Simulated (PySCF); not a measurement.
Isomers of C7H16N2Si, mass 156.108 u with the commonest isotopes. Level of theory: PBE0-D3(BJ)/def2-SVP geometry optimisation, gas phase (PySCF 2.14.0). One conformer each, none proved a minimum here; rigid rotors.

Question: Order these by rotational constant B, largest first.
A. `[CH2:1]1[CH2:2][CH2:3][CH:4]([SiH:5]2[NH:6][CH2:7][CH2:8][NH:9]2)[CH2:10]1` with C3–C4–Si5–N6 172°, C10–C1–C2–C3 -1°, C1–C2–C3–C4 -24°, C2–C3–C4–Si5 163°, C4–Si5–N6–C7 -134°
B. `[CH3:1][CH:2]([CH3:3])[C:4]1=[N:5][N:6]([SiH3:7])[CH2:8][C@@H:9]1[CH3:10]` with C1–C2–C4–N5 -52°, C4–N5–N6–Si7 -172°, N5–N6–C8–C9 20°, N6–C8–C9–C10 100°, C2–C4–C9–C8 -171°
C. `[CH2:1]=[CH:2][CH2:3][N:4](/[N:5]=[CH:6]\[CH3:7])[SiH:8]([CH3:9])[CH3:10]` with C1–C2–C3–N4 -135°, C2–C3–N4–N5 -65°, C3–N4–N5–C6 -158°, C3–N4–Si8–C9 -33°
D. `[CH3:1][CH:2]([CH3:3])[C:4]1=[N:5][N:6]([CH3:7])[CH2:8][C@H:9]1[SiH3:10]` with C1–C2–C4–N5 0°, C4–N5–N6–C7 154°, N5–N6–C8–C9 -30°, N6–C8–C9–Si10 -90°, C2–C4–C9–C8 166°
E. `[CH3:1][C@H:2]1[CH2:3][CH2:4][N:5]([SiH3:6])[N:7]1[CH:8]1[CH2:9][CH2:10]1` with N5–N7–C8–C9 156°, C1–C2–C3–C4 93°, C2–C3–C4–N5 7°, C3–C4–N5–Si6 -138°, C4–N5–N7–C8 88°
F. `[CH2:1]=[CH:2][CH2:3][N:4]([SiH3:5])[N:6]1[CH2:7][CH2:8][CH2:9][CH2:10]1` with C1–C2–C3–N4 115°, C2–C3–N4–Si5 95°, C3–N4–N6–C7 -119°, N4–N6–C7–C8 -166°, N6–C7–C8–C9 4°, C7–C8–C9–C10 20°, C8–C9–C10–N6 -37°

Answer: E (1060 MHz), D (960.1 MHz), F (926.1 MHz), C (880.6 MHz), B (757.4 MHz), A (604.8 MHz).

Question: Order these by dipole moment, smallest first.
A. `[CH3:1][C@H:2]1[CH2:3][CH2:4][N:5]([SiH3:6])[N:7]1[CH:8]1[CH2:9][CH2:10]1` with N5–N7–C8–C9 156°, C1–C2–C3–C4 93°, C2–C3–C4–N5 7°, C3–C4–N5–Si6 -138°, C4–N5–N7–C8 88°
B. `[CH2:1]1[CH2:2][CH2:3][CH:4]([SiH:5]2[NH:6][CH2:7][CH2:8][NH:9]2)[CH2:10]1` with C3–C4–Si5–N6 172°, C10–C1–C2–C3 -1°, C1–C2–C3–C4 -24°, C2–C3–C4–Si5 163°, C4–Si5–N6–C7 -134°
C. `[CH3:1][CH:2]([CH3:3])[C:4]1=[N:5][N:6]([CH3:7])[CH2:8][C@H:9]1[SiH3:10]` with C1–C2–C4–N5 0°, C4–N5–N6–C7 154°, N5–N6–C8–C9 -30°, N6–C8–C9–Si10 -90°, C2–C4–C9–C8 166°
D. `[CH3:1][CH:2]([CH3:3])[C:4]1=[N:5][N:6]([SiH3:7])[CH2:8][C@@H:9]1[CH3:10]` with C1–C2–C4–N5 -52°, C4–N5–N6–Si7 -172°, N5–N6–C8–C9 20°, N6–C8–C9–C10 100°, C2–C4–C9–C8 -171°

Answer: B (0.68 D), C (1.66 D), A (1.87 D), D (2.24 D).

Question: Order these by radius of gyration √(Σ m r²/M), largest first.
A. `[CH2:1]1[CH2:2][CH2:3][CH:4]([SiH:5]2[NH:6][CH2:7][CH2:8][NH:9]2)[CH2:10]1` with C3–C4–Si5–N6 172°, C10–C1–C2–C3 -1°, C1–C2–C3–C4 -24°, C2–C3–C4–Si5 163°, C4–Si5–N6–C7 -134°
B. `[CH2:1]=[CH:2][CH2:3][N:4](/[N:5]=[CH:6]\[CH3:7])[SiH:8]([CH3:9])[CH3:10]` with C1–C2–C3–N4 -135°, C2–C3–N4–N5 -65°, C3–N4–N5–C6 -158°, C3–N4–Si8–C9 -33°
C. `[CH3:1][CH:2]([CH3:3])[C:4]1=[N:5][N:6]([SiH3:7])[CH2:8][C@@H:9]1[CH3:10]` with C1–C2–C4–N5 -52°, C4–N5–N6–Si7 -172°, N5–N6–C8–C9 20°, N6–C8–C9–C10 100°, C2–C4–C9–C8 -171°
D. `[CH3:1][CH:2]([CH3:3])[C:4]1=[N:5][N:6]([CH3:7])[CH2:8][C@H:9]1[SiH3:10]` with C1–C2–C4–N5 0°, C4–N5–N6–C7 154°, N5–N6–C8–C9 -30°, N6–C8–C9–Si10 -90°, C2–C4–C9–C8 166°
E. `[CH3:1][C@H:2]1[CH2:3][CH2:4][N:5]([SiH3:6])[N:7]1[CH:8]1[CH2:9][CH2:10]1` with N5–N7–C8–C9 156°, C1–C2–C3–C4 93°, C2–C3–C4–N5 7°, C3–C4–N5–Si6 -138°, C4–N5–N7–C8 88°

Answer: A (2.497 Å), C (2.415 Å), B (2.388 Å), D (2.331 Å), E (2.194 Å).

| SMILES | point group | Ia (u·Å²) | Ib (u·Å²) | Ic (u·Å²) | κ | μa (D) | μb (D) | μc (D) |
| --- | --- | --- | --- | --- | --- | --- | --- | --- |
| CC(C)C1=NN(C)C[C@H]1[SiH3] | C1 | 400.66 | 526.38 | 768.76 | 0.00 | 0.36 | 0.57 | 1.52 |
| C=CCN(/N=C\C)[SiH](C)C | C1 | 377.85 | 573.89 | 828.89 | -0.26 | 0.75 | 1.52 | 0.42 |
| C[C@H]1CCN([SiH3])N1C1CC1 | C1 | 384.70 | 476.97 | 641.39 | 0.03 | 0.14 | 1.68 | 0.82 |
| C1CCC([SiH]2NCCN2)C1 | C1 | 176.09 | 835.61 | 935.50 | -0.94 | 0.14 | 0.02 | 0.66 |
| C=CCN([SiH3])N1CCCC1 | C1 | 385.68 | 545.73 | 773.70 | -0.17 | 0.63 | 0.42 | 0.05 |
| CC(C)C1=NN([SiH3])C[C@@H]1C | C1 | 313.35 | 667.26 | 840.52 | -0.69 | 0.72 | 1.98 | 0.75 |

Timing: 6 timed runs behind this (PBE0-D3(BJ)/def2-SVP geometry optimisation; inputs of 26 atoms) needed 4.4 to 11 min of wall time each (median 7.7 min), on one thread of various Arm Neoverse and Intel Xeon processors. The hosts were shared, so the times are rough.
